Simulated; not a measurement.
Consider the ligand exchange at the Si–C bond: `O=C([SiH3])OCO` + `O[SiH](Br)O[SiH3]` → `[SiH3]O[SiH](Br)O[SiH3]` + `O=COCO`.

Gas-phase electronic energies from the program, PBE0-D4/def2-TZVP geometries. CCSD(T)/CBS is the MP2 limit (def2-TZVPP, def2-QZVPP) plus CCSD(T) − MP2 in def2-TZVPP, frozen cores. Functionals use def2-TZVPP. For Br outer-core shells are correlated without core-valence functions, which leaves a few kJ/mol of doubt a bond. Scalar relativity is left out up to krypton. Each species was taken in one conformer, which may not be the lowest.

| level | ΔE (kJ/mol) |
| --- | --- |
| PBE0-D4 | -112.6 |
| HF/def2-TZVPP | -143.5 |

Task: What does CCSD(T)/CBS give? (Best estimate.)

Result: Computed: -120.3 kJ/mol. The listed levels differ from it by 7.7, -23.2 kJ/mol.

Largest T1 diagnostic among the species: 0.015.

The D4 term adds −4.6 kJ/mol with B3LYP and −2.9 kJ/mol with PBE0; it sums over pairs of atoms, weighted by their polarisabilities, and B3LYP, whose exchange is more repulsive, gets the larger term. In def2-TZVPP, CCSD(T) changes the Hartree–Fock value by +22.8 kJ/mol (the triples alone add +4.3 kJ/mol) and MP2 changes it by +19.3 kJ/mol. From PBE to PBE0 (25 % exact exchange), in def2-TZVPP and without D4, ΔE moves by −10.5 kJ/mol.

B3LYP here is the variant with VWN-RPA as its local correlation; programs differ in this.

CCSD(T)/CBS has its own doubt, a few kJ/mol and more with outer-core shells, so smaller differences from it don't rank the levels.

Wall-clock times of runs on species here (9 to 13 atoms): PBE0-D4/def2-TZVPP single point (4 runs), 2 to 6 s each on 2 to 4 threads, plus one NVIDIA H100 GPU for one of the runs; PBE0-D4/def2-TZVP vibrational analysis (3 runs), 3 to 4.2 min each on 2 to 4 threads. They ran on various AMD EPYC, Arm Neoverse and Intel Xeon processors (where recorded). Some hosts and some GPUs were shared with other jobs. The program was a development build.
